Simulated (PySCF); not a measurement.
PySCF input (HF/def2-TZVPD):

```python
from pyscf import gto, scf, dft

mol = gto.M(
    atom='''
    In    0.67351090    0.03819851   -0.08033283
    Cl   -1.21404545    1.40627265   -1.23000735
    Cl   -0.72725068   -1.51637424    1.46155493
    ''',
    basis='def2-tzvpd',
    ecp='def2-tzvp',
    charge=-1,
    spin=0,
    verbose=4,
)

mf = scf.RHF(mol).density_fit(auxbasis='def2-universal-jkfit')
mf.conv_tol = 1e-9
mf.max_cycle = 100
mf.max_memory = 1500
mf.kernel()
if not mf.converged:
    mf = mf.newton()
    mf.kernel(mf.make_rdm1())
mf.analyze()
```

Output:

```
ECP def2-tzvp not found for  Cl
PySCF version 2.14.0

[INPUT] verbose = 4
[INPUT] num. atoms = 3
[INPUT] num. electrons = 56
[INPUT] charge = -1
[INPUT] spin (= nelec alpha-beta = 2S) = 0
[INPUT] symmetry False subgroup None
[INPUT] Mole.unit = angstrom
[INPUT] Symbol           X                Y                Z      unit          X                Y                Z       unit  Magmom
[INPUT]  1 In     0.673510900000   0.038198510000  -0.080332830000 AA    1.272751142909   0.072184722266  -0.151807047511 Bohr   0.0
[INPUT]  2 Cl    -1.214045450000   1.406272650000  -1.230007350000 AA   -2.294213403274   2.657470164966  -2.324377022702 Bohr   0.0
[INPUT]  3 Cl    -0.727250680000  -1.516374240000   1.461554930000 AA   -1.374304609104  -2.865532015945   2.761938533708 Bohr   0.0

nuclear repulsion = 183.565751905021
number of shells = 50
number of NR pGTOs = 241
number of NR cGTOs = 148
basis = def2-tzvpd
ecp = def2-tzvp

******** <class 'pyscf.df.df_jk.DFRHF'> ********
method = DFRHF
initial guess = minao
damping factor = 0
level_shift factor = 0
DIIS = <class 'pyscf.scf.diis.CDIIS'>
diis_start_cycle = 1
diis_space = 8
diis_damp = 0
SCF conv_tol = 1e-09
SCF conv_tol_grad = None
SCF max_cycles = 100
direct_scf = False
Set gradient conv threshold to 3.16228e-05
Initial guess from minao.
******** <class 'pyscf.df.df.DF'> ********
auxbasis = def2-universal-jkfit
init E= -1074.84509865286
  HOMO = -0.607603241877363  LUMO = -0.350818279823343  gap/eV = 6.98747
cycle= 1 E= -1108.02539937184  delta_E= -33.2  |g|= 1.74  |ddm|= 45.2
  HOMO = -0.0223887537868706  LUMO = 0.166819693141614  gap/eV = 5.14862
cycle= 2 E= -1108.34284108419  delta_E= -0.317  |g|= 0.796  |ddm|= 5.42
  HOMO = -0.134202334442999  LUMO = 0.16157361422994  gap/eV = 8.04847
cycle= 3 E= -1108.42642219956  delta_E= -0.0836  |g|= 0.0963  |ddm|= 1.21
  HOMO = -0.138389545787092  LUMO = 0.162690991550974  gap/eV = 8.19282
cycle= 4 E= -1108.42854665645  delta_E= -0.00212  |g|= 0.0187  |ddm|= 0.272
  HOMO = -0.13921745621215  LUMO = 0.162543008877753  gap/eV = 8.21132
cycle= 5 E= -1108.42868659501  delta_E= -0.00014  |g|= 0.00607  |ddm|= 0.0449
  HOMO = -0.140155115443388  LUMO = 0.16239812078528  gap/eV = 8.23289
cycle= 6 E= -1108.42872830559  delta_E= -4.17e-05  |g|= 0.00139  |ddm|= 0.0425
  HOMO = -0.140124333531638  LUMO = 0.162449211061755  gap/eV = 8.23345
cycle= 7 E= -1108.4287304892  delta_E= -2.18e-06  |g|= 0.000414  |ddm|= 0.00881
  HOMO = -0.140049699812396  LUMO = 0.16248178678949  gap/eV = 8.23230
cycle= 8 E= -1108.42873067328  delta_E= -1.84e-07  |g|= 0.000172  |ddm|= 0.00211
  HOMO = -0.140035246768567  LUMO = 0.162488033555268  gap/eV = 8.23208
cycle= 9 E= -1108.42873069896  delta_E= -2.57e-08  |g|= 4.32e-05  |ddm|= 0.000809
  HOMO = -0.140035708228167  LUMO = 0.162485582191083  gap/eV = 8.23202
cycle= 10 E= -1108.42873070052  delta_E= -1.57e-09  |g|= 1.02e-05  |ddm|= 0.00014
[...]
cycle= 11 E= -1108.4287307006  delta_E= -8.07e-11  |g|= 2.42e-06  |ddm|= 4.44e-05
  HOMO = -0.140034212253768  LUMO = 0.162485516489627  gap/eV = 8.23198
Extra cycle  E= -1108.42873070061  delta_E= -7.28e-12  |g|= 9.39e-07  |ddm|= 5.38e-06
converged SCF energy = -1108.42873070061
**** SCF Summaries ****
Total Energy =                       -1108.428730700609094
Nuclear Repulsion Energy =             183.565751905021358
One-electron Energy =                -1983.927096643553341
Two-electron Energy =                  691.932614037922804
Two-electron Coulomb Energy =          763.148153863049970
DFT Exchange-Correlation Energy =      -71.215539825127166
HOMO-LUMO gap [eV] =                     8.231981117502210
**** MO energy ****
MO #1   energy= -104.605231936602  occ= 2
MO #2   energy= -104.60523124861   occ= 2
MO #3   energy= -10.3332224738676  occ= 2
MO #4   energy= -10.333220906767   occ= 2
MO #5   energy= -7.79962965524976  occ= 2
MO #6   energy= -7.79962880554039  occ= 2
MO #7   energy= -7.79928178004371  occ= 2
MO #8   energy= -7.79928162465936  occ= 2
MO #9   energy= -7.79922139399008  occ= 2
MO #10  energy= -7.79922069580974  occ= 2
MO #11  energy= -5.2160524883824   occ= 2
MO #12  energy= -3.47270370014903  occ= 2
MO #13  energy= -3.46903470959158  occ= 2
MO #14  energy= -3.46762897718916  occ= 2
MO #15  energy= -0.874676644135455 occ= 2
MO #16  energy= -0.869912937945854 occ= 2
MO #17  energy= -0.856534606159106 occ= 2
MO #18  energy= -0.854784298462243 occ= 2
MO #19  energy= -0.85099851646666  occ= 2
MO #20  energy= -0.838190178785799 occ= 2
MO #21  energy= -0.823636523939151 occ= 2
MO #22  energy= -0.339233045872983 occ= 2
MO #23  energy= -0.273211727192894 occ= 2
MO #24  energy= -0.260156438914955 occ= 2
MO #25  energy= -0.257703656320862 occ= 2
MO #26  energy= -0.249888036874583 occ= 2
MO #27  energy= -0.243377268127804 occ= 2
MO #28  energy= -0.140034212253768 occ= 2
MO #29  energy= 0.162485516489627  occ= 0
MO #30  energy= 0.162758228614226  occ= 0
MO #31  energy= 0.176517929344188  occ= 0
MO #32  energy= 0.179242377182738  occ= 0
MO #33  energy= 0.205969649981574  occ= 0
MO #34  energy= 0.207160013936153  occ= 0
MO #35  energy= 0.229191342376072  occ= 0
MO #36  energy= 0.231862016596496  occ= 0
MO #37  energy= 0.233238717227609  occ= 0
MO #38  energy= 0.234455666800371  occ= 0
MO #39  energy= 0.248464944437437  occ= 0
MO #40  energy= 0.253585965921925  occ= 0
MO #41  energy= 0.255426543040231  occ= 0
MO #42  energy= 0.265076082623407  occ= 0
MO #43  energy= 0.281339804908585  occ= 0
MO #44  energy= 0.306807535554438  occ= 0
MO #45  energy= 0.343070288093163  occ= 0
MO #46  energy= 0.343364976319123  occ= 0
MO #47  energy= 0.414028292815954  occ= 0
MO #48  energy= 0.436390630511661  occ= 0
MO #49  energy= 0.45303717668341   occ= 0
MO #50  energy= 0.454277801930291  occ= 0
MO #51  energy= 0.473990304471211  occ= 0
MO #52  energy= 0.480321022545142  occ= 0
MO #53  energy= 0.485830932177457  occ= 0
MO #54  energy= 0.486708381398548  occ= 0
MO #55  energy= 0.497014227187159  occ= 0
MO #56  energy= 0.512248054896172  occ= 0
MO #57  energy= 0.524742621765271  occ= 0
MO #58  energy= 0.541240751575108  occ= 0
MO #59  energy= 0.563064116433942  occ= 0
MO #60  energy= 0.56888595738668   occ= 0
MO #61  energy= 0.573549628177364  occ= 0
MO #62  energy= 0.618202274794283  occ= 0
MO #63  energy= 0.622973705288792  occ= 0
MO #64  energy= 0.63591874308189   occ= 0
MO #65  energy= 0.815442453204704  occ= 0
MO #66  energy= 0.81624357618206   occ= 0
MO #67  energy= 0.83010436212968   occ= 0
MO #68  energy= 0.835217278998387  occ= 0
MO #69  energy= 0.883603630889531  occ= 0
MO #70  energy= 0.884552962560347  occ= 0
MO #71  energy= 0.889222345936656  occ= 0
MO #72  energy= 0.980497687478158  occ= 0
MO #73  energy= 0.985358970378066  occ= 0
MO #74  energy= 0.989666393616159  occ= 0
MO #75  energy= 1.00126822894647   occ= 0
MO #76  energy= 1.003290245415     occ= 0
MO #77  energy= 1.01264580797017   occ= 0
MO #78  energy= 1.0215919390662    occ= 0
MO #79  energy= 1.02684906127226   occ= 0
MO #80  energy= 1.02720600525334   occ= 0
MO #81  energy= 1.0394661654121    occ= 0
MO #82  energy= 1.08149032354203   occ= 0
MO #83  energy= 1.094978836415     occ= 0
MO #84  energy= 1.1186062319782    occ= 0
MO #85  energy= 1.18348033333943   occ= 0
MO #86  energy= 1.1924408870921    occ= 0
MO #87  energy= 1.1975175280762    occ= 0
MO #88  energy= 1.2333657315337    occ= 0
MO #89  energy= 1.30263599460901   occ= 0
MO #90  energy= 1.31206099232074   occ= 0
MO #91  energy= 1.40413280872437   occ= 0
MO #92  energy= 1.4217237305013    occ= 0
MO #93  energy= 1.43371737437179   occ= 0
MO #94  energy= 1.43738191310845   occ= 0
MO #95  energy= 1.47281680810429   occ= 0
MO #96  energy= 1.63270440737888   occ= 0
MO #97  energy= 1.70115595916206   occ= 0
MO #98  energy= 2.46670207339008   occ= 0
MO #99  energy= 2.48164252855878   occ= 0
MO #100 energy= 2.482679106363     occ= 0
MO #101 energy= 2.48331653150395   occ= 0
MO #102 energy= 2.5044052271207    occ= 0
MO #103 energy= 2.51236085938602   occ= 0
MO #104 energy= 2.51726083738868   occ= 0
MO #105 energy= 2.54218748113769   occ= 0
MO #106 energy= 2.55142030460046   occ= 0
MO #107 energy= 2.55657272123569   occ= 0
[...]
```
